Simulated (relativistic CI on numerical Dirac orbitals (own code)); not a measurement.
# Mt⁸⁵⁺: sensitivity of the levels to the model

Base calculation: Dirac-Coulomb-Breit CI, orbitals from a KLI potential per configuration, a model potential for QED, unscaled Slater integrals.

Configurations in the expansion (outside the closed core [Ne]): 3s2 3p6 3d6, 3s2 3p5 3d7, 3s2 3p4 3d8, 3s 3p6 3d7, 3p6 3d8, 3s 3p5 3d8, 3s2 3p6 3d5 4s, 3s2 3p6 3d5 4p, 3s2 3p4 3d7 4s, 3s2 3p6 3d5 4d, 3s2 3p5 3d6 4s, 3s2 3p6 3d5 4f, 3s2 3p4 3d7 4p, 3s2 3p6 3d4 4s2, 3s2 3p5 3d6 4p, 3s2 3p4 3d7 4d, 3s2 3p6 3d4 4s 4p, 3s 3p5 3d7 4s, 3s2 3p6 3d5 5s, 3s2 3p5 3d5 4s2, 3s 3p6 3d6 4s, 3s2 3p6 3d5 5p, 3s2 3p6 3d5 5f, 3p6 3d7 4s, 3s 3p6 3d6 4p, 3s 3p6 3d5 4s2, 3s2 3p6 3d5 6s, 3p6 3d7 4p, 3p6 3d6 4s2. Levels of other configurations are missing.

Variants: (1) QED terms removed; (2) only the first 3 configurations. Shifts of the energy above 3s2 3p6 3d6 3F_4, in eV, for the lowest level and the first level of each name with at least 55 % of one term (blank where a level changes its place among those of its configuration and J or its character, or is not in the variant):

| Level | Base | Δ(1) | Δ(2) |
| --- | --- | --- | --- |
| 3s2 3p6 3d6 3F_4 | 0.00 | 0.00 | 0.00 |
| 3s2 3p6 3d6 3P_0 | 51.28 | +0.01 | +0.25 |
| 3s2 3p6 3d6 3H_6 | 432.01 | -0.87 | -0.39 |
| 3s2 3p6 3d6 3G_5 | 433.90 | -0.87 | -0.32 |
| 3s2 3p6 3d6 3F_3 | 478.69 | -0.86 | -0.03 |
| 3s2 3p6 3d6 3P_1 | 479.78 | -0.86 | +0.06 |
| 3s2 3p6 3d6 5D_2 | 856.14 | -1.73 | -0.32 |
| 3s2 3p6 3d6 5D_0 | 860.29 | -1.73 | -0.49 |
| 3s2 3p6 3d6 3H_5 | 867.63 | -1.74 | -0.52 |
| 3s2 3p6 3d6 1I_6 | 870.12 | -1.74 | -0.59 |
| 3s2 3p6 3d6 1S_0 | 979.44 | -1.71 | -0.05 |
| 3s2 3p5 3d7 3P°_0 | 991.30 | +4.37 | +0.64 |
| 3s2 3p5 3d7 3F°_4 | 1017.85 | +4.37 | +0.08 |
| 3s2 3p5 3d7 5G°_5 | 1405.02 | +3.50 | -0.24 |
| 3s2 3p5 3d7 3I°_7 | 1431.29 | +3.51 | -0.47 |
| 3s2 3p5 3d7 3H°_6 | 1455.82 | +3.51 | +0.26 |

At this charge energies of transitions that change n are usually good to better than 1 %, and those within a shell (Δn = 0) to a few per cent.

Ionisation energy from the two ground configurations alone: base 12318.8 eV. The NIST ASD value (theoretical) is 12320 eV.

LS names give the leading component of a level, which can be under half, so a name can repeat, a term be missing and a line seem to break the LS rules.

Time and hardware: 3 timed runs behind this took 0.17 to 19 s of wall time each, on one thread (processor not recorded).
